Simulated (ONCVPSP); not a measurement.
# aluminium ONCV: all-electron and pseudo phase curves

* Element: aluminium (Al)
* Generator: ONCVPSP 4.0.1
* Type: optimised norm-conserving Vanderbilt (ONCV)
* Functional: LDA (Perdew-Zunger)
* Relativity: scalar-relativistic
* Frozen core: [Ne]
* Valence charge: 3
* Reference configuration: 3s2 3p1
* Partial waves: 3s: rc 1.60 bohr, ncon 4, nbas 9, qcut 4.1 1/bohr, 1 projector; 3p: rc 2.05 bohr, ncon 5, nbas 8, qcut 4.8 1/bohr, 2 projectors, debl 0.8 Ha
* Local potential: polynomial inside 1.40 bohr (lpopt 5, dvloc0 3 Ha)
* Core correction: Teter function, fcfact 5.5, rcfact 1.65

The phase is arctan(r·R′/R) of the radial function R(r), unwrapped; energies in Ha, scanned from -2 to 5 Ha. A pole is an energy at which the radial function vanishes at the test radius. The pseudo phase is shifted by a multiple of π to meet the all-electron one at the reference energy, and phase errors are pseudo minus all-electron; the curves can meet again beyond the range given. Levels narrower than the energy grid can be missing from the lists of poles.

**Question.** For each channel, where are the poles, and over which energies does the pseudopotential scatter like the atom?

**Answer.**

```
channel  radius (bohr)  reference energy (Ha)  poles, all-electron  poles, pseudo  unbroken range about the reference energy with phases within 0.05 rad  phase error 1 Ha above the reference energy (rad)
      s           1.62                  -0.29                 3.42           1.88                                                              below 0.7                                             -0.049
      p           2.08                  -0.10                 1.65           1.64                                                              below 2.6                                             -0.000
```

Phases in the s channel:

| E (Ha) | all-electron | pseudo |
| --- | --- | --- |
| -1.98 | 1.064 | 1.024 |
| -1.80 | 1.017 | 0.980 |
| -1.62 | 0.962 | 0.926 |
| -1.44 | 0.893 | 0.860 |
| -1.26 | 0.808 | 0.779 |
| -1.08 | 0.701 | 0.675 |
| -0.90 | 0.564 | 0.544 |
| -0.72 | 0.390 | 0.377 |
| -0.54 | 0.177 | 0.171 |
| -0.36 | -0.067 | -0.068 |
| -0.18 | -0.318 | -0.319 |
| 0.00 | -0.546 | -0.554 |
| 0.18 | -0.738 | -0.755 |
| 0.36 | -0.890 | -0.918 |
| 0.54 | -1.009 | -1.048 |
| 0.72 | -1.103 | -1.152 |
| 0.90 | -1.177 | -1.237 |
| 1.08 | -1.238 | -1.309 |
| 1.26 | -1.288 | -1.373 |
| 1.44 | -1.330 | -1.430 |
| 1.62 | -1.366 | -1.486 |
| 1.80 | -1.397 | -1.543 |
| 1.98 | -1.424 | -1.606 |
| 2.16 | -1.448 | -1.685 |
| 2.34 | -1.470 | -1.795 |
| 2.52 | -1.490 | -1.982 |
| 2.70 | -1.508 | -2.379 |
| 2.88 | -1.525 | -3.195 |
| 3.06 | -1.541 | -3.877 |
| 3.24 | -1.556 | -4.176 |
| 3.42 | -1.571 | -4.323 |
| 3.60 | -1.585 | -4.410 |
| 3.78 | -1.599 | -4.468 |
| 3.96 | -1.613 | -4.511 |
| 4.14 | -1.627 | -4.545 |
| 4.32 | -1.641 | -4.572 |
| 4.50 | -1.655 | -4.595 |
| 4.68 | -1.671 | -4.615 |
| 4.86 | -1.687 | -4.633 |

The ONCVPSP run behind this took 2.2 s of wall time on one thread (processor not recorded).
